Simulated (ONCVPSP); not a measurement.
# tin: ONCV pseudisation with PBEsol, fully relativistic reference atom.

ONCVPSP 4.0.1 was run on this input:

```
# ATOM AND REFERENCE CONFIGURATION
# atsym  z   nc   nv     iexc    psfile
  Sn 50.00    8    3  -116133      upf
#
#   n    l    f
    1    0    2.00
    2    0    2.00
    2    1    6.00
    3    0    2.00
    3    1    6.00
    3    2   10.00
    4    0    2.00
    4    1    6.00
    4    2   10.00
    5    0    2.00
    5    1    2.00
#
# PSEUDOPOTENTIAL AND OPTIMIZATION
# lmax
    2
#
#   l,   rc,      ep,       ncon, nbas, qcut
    0    1.80    0.00    4    8    4.00
    1    2.85    0.00    3    7    2.70
    2    0.95    0.00    4    8   11.60
#
# LOCAL POTENTIAL
# lloc, lpopt,  rc(5),   dvloc0
    4    5    0.65    0.00
#
# VANDERBILT-KLEINMAN-BYLANDER PROJECTORs
# l, nproj, debl
    0    2    1.40
    1    1    1.10
    2    3    2.70
#
# MODEL CORE CHARGE
# icmod, fcfact, rcfact
    3    4.00    1.75
#
# LOG DERIVATIVE ANALYSIS
# epsh1, epsh2, depsh
   -2.00    5.00    0.02
#
# OUTPUT GRID
# rlmax, drl
    6.00    0.01
#
# TEST CONFIGURATIONS
# ncnf
    4
# nvcnf
#   n    l    f
    3
    4    2   10.00
    5    0    2.00
    5    1    1.00
#
    3
    4    2   10.00
    5    0    2.00
    5    1    0.00
#
    3
    4    2   10.00
    5    0    1.00
    5    1    0.00
#
    3
    4    2    9.00
    5    0    2.00
    5    1    2.00
#
```

Command:

```bash
oncvpspr.x < Sn.dat > Sn.out
```

Resulting log (shortened: citation, most of the input echo, consistency checks and plot data are left out):

```
ONCVPSP  (Optimized Norm-Conservinng Vanderbilt PSeudopotential)
relativistic version 4.0.1

#   n    l    f        energy (Ha)
    1    0    2.00    -1.0649917D+03
    2    0    2.00    -1.6073665D+02
    2    1    6.00    -1.4169233D+02    -1.5016127D+02
    3    0    2.00    -3.1010038D+01
    3    1    6.00    -2.5167771D+01    -2.6714130D+01
    3    2   10.00    -1.7249949D+01    -1.7569271D+01
    4    0    2.00    -4.9111318D+00
    4    1    6.00    -3.2031280D+00    -3.4822985D+00
    4    2   10.00    -9.3177838D-01    -9.7012383D-01
    5    0    2.00    -3.8907793D-01
    5    1    2.00    -1.3113756D-01    -1.4778296D-01

Reference configufation results
  iterations    24
  all-electron total energy (Ha)   -6.17625033D+03

Begin loop to  construct optimized pseudo wave functions
and semi-local pseudopoentials for all angular momenta

   Wellstate for l =  0  n =  6 kap= -1
     eigenvalue =   1.0109
     asymptotic potential =   1.5109
     half-point radius =  3.3784

Calculating optimized projector #   1

 for l=   0

    Fraction of norm inside rc  0.248837
    Optimizing pswf for qcut=   4.00 a_B^-1,  ecut=   7.99 Ha
    Residual kinetic energy error=  2.14D-04 Ha
 ERROR pspot:  first pseudo wave function has node,          program will stop
 ERROR pspot: try changing psp parameters for this l
```

The run stopped because the optimised pseudo-wave of the first projector has a node, so the radial equation cannot be inverted for a potential.

The run took about 0.23 s on one core of a shared server CPU.
